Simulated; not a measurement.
Values are calculated unless marked as measured or tabulated.
Species: Lu V. Configuration: [Kr] 4d10 4f13 5p6 6p2 (not the ground configuration).

Level of theory: scalar-relativistic Kohn-Sham, PBEsol, spin-polarised, spherical densities, point nucleus; open shells are filled with parallel spins first (spin-orbit coupling, left out, can overturn this in heavy ions) (a radial shooting solver on a logarithmic mesh with Libxc functionals).

Energy parts (eV):
part                      energy
total                 -395913.83
kinetic                432639.36
electron-nucleus      -971450.78
Hartree                150874.90
exchange-correlation    -7977.31

Orbitals (lengths in bohr, moments of r in powers of bohr; r(max) is where P^2 peaks; r(90%) holds 90 % of the orbital's charge):
| orbital | occ. | eigenvalue (eV) | r(max) | <r^2> | <1/r> | r(90%) |
|---|---|---|---|---|---|---|
| 1s up | 1 | -63291.28 | 0.01213 | 0.0005122 | 82.22 | 0.0351 |
| 1s down | 1 | -63291.24 | 0.01213 | 0.0005122 | 82.22 | 0.0351 |
| 2s up | 1 | -10830.84 | 0.06932 | 0.007921 | 19.18 | 0.127 |
| 2s down | 1 | -10830.80 | 0.06932 | 0.007921 | 19.18 | 0.127 |
| 2p up | 3 | -9537.053 | 0.05661 | 0.006496 | 17.55 | 0.119 |
| 2p down | 3 | -9537.004 | 0.05661 | 0.006496 | 17.55 | 0.119 |
| 3s up | 1 | -2507.433 | 0.1958 | 0.05171 | 7.089 | 0.312 |
| 3s down | 1 | -2506.883 | 0.1958 | 0.05170 | 7.090 | 0.312 |
| 3p up | 3 | -2119.269 | 0.1932 | 0.05229 | 6.586 | 0.318 |
| 3p down | 3 | -2118.714 | 0.1932 | 0.05227 | 6.587 | 0.318 |
| 3d up | 5 | -1653.224 | 0.1574 | 0.04346 | 6.235 | 0.299 |
| 3d down | 5 | -1652.792 | 0.1574 | 0.04344 | 6.236 | 0.299 |
| 4s up | 1 | -553.8543 | 0.4460 | 0.2576 | 3.003 | 0.686 |
| 4s down | 1 | -552.7952 | 0.4461 | 0.2577 | 3.003 | 0.686 |
| 4p up | 3 | -426.3559 | 0.4670 | 0.2928 | 2.738 | 0.738 |
| 4p down | 3 | -425.3151 | 0.4671 | 0.2928 | 2.738 | 0.738 |
| 4d up | 5 | -260.0386 | 0.4805 | 0.3449 | 2.428 | 0.819 |
| 4d down | 5 | -259.0065 | 0.4805 | 0.3451 | 2.428 | 0.819 |
| 4f up | 7 | -76.2463 | 0.4646 | 0.5525 | 1.913 | 1.11 |
| 4f down | 6 | -75.2342 | 0.4649 | 0.5549 | 1.910 | 1.11 |
| 5s up | 0 | -121.8422 | 1.020 | 1.392 | 1.195 | 1.59 |
| 5s down | 0 | -121.1402 | 1.021 | 1.395 | 1.193 | 1.59 |
| 5p up | 3 | -89.1434 | 1.143 | 1.816 | 1.032 | 1.83 |
| 5p down | 3 | -88.5119 | 1.145 | 1.812 | 1.031 | 1.83 |
| 5d up | 0 | -49.5572 | 1.432 | 3.174 | 0.7696 | 2.48 |
| 5d down | 0 | -48.7256 | 1.428 | 3.076 | 0.7790 | 2.43 |
| 6p up | 2 | -33.3353 | 2.700 | 8.905 | 0.4533 | 3.96 |

The highest occupied level is 6p up at -33.335 eV. The configuration is held as typed, so some empty levels lie below it. Spin moment in Bohr magnetons: 3. Summed over all electrons, <r^2> = 42.52 bohr^2, which gives a Langevin (diamagnetic) susceptibility term of -33.7 x 10^-6 cm^3/mol.

The calculation behind this took 0.28 s (wall time) on one thread (processor not recorded).
